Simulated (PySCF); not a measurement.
C3H11BO6Si, SMILES CO[Si](OC)(OC)OB(O)O (GFN2-xTB optimised geometry):

```
22

Si     1.545     0.122     0.122
O      1.421    -1.287    -0.655
C      0.519    -2.343    -0.414
O      2.778     0.948    -0.519
C      2.982     1.305    -1.863
O      1.884    -0.168     1.678
C      2.060     0.765     2.715
O      0.224     1.080     0.000
B     -1.119     1.080     0.000
O     -1.831    -0.078    -0.005
O     -1.804     2.260     0.000
H      0.780    -2.851     0.515
H      0.604    -3.037    -1.251
H     -0.501    -1.964    -0.342
H      3.918     1.862    -1.913
H      2.163     1.929    -2.226
H      3.051     0.413    -2.486
H      1.179     1.402     2.814
H      2.213     0.203     3.636
H      2.931     1.392     2.517
H     -2.778     0.066    -0.006
H     -1.246     3.037    -0.001
```

Level of theory: PySCF 2.14.0 with PBE0/def2-SVP.

Task: What are the frontier orbital energies and the dipole moment?

Result: HOMO-2 -8.39 eV, HOMO-1 -7.98 eV, HOMO -7.89 eV, LUMO 1.28 eV, LUMO+1 2.36 eV; dipole moment 2.05 D.

On the same geometry PBE/def2-SVP (PySCF) gives HOMO-2 -6.69 eV, HOMO-1 -6.28 eV, HOMO -6.19 eV, LUMO 0.37 eV, LUMO+1 1.38 eV; dipole moment 1.98 D.

Meta-Löwdin charges at PBE0/def2-SVP: Si1 1.55, O2 -0.61, C3 -0.08, O4 -0.61, C5 -0.07, O6 -0.61, C7 -0.07, O8 -0.61, B9 0.54, O10 -0.51, O11 -0.52, H12 0.10, H13 0.11, H14 0.11, H15 0.11, H16 0.09, H17 0.10, H18 0.09, H19 0.11, H20 0.10, H21 0.34, H22 0.34.
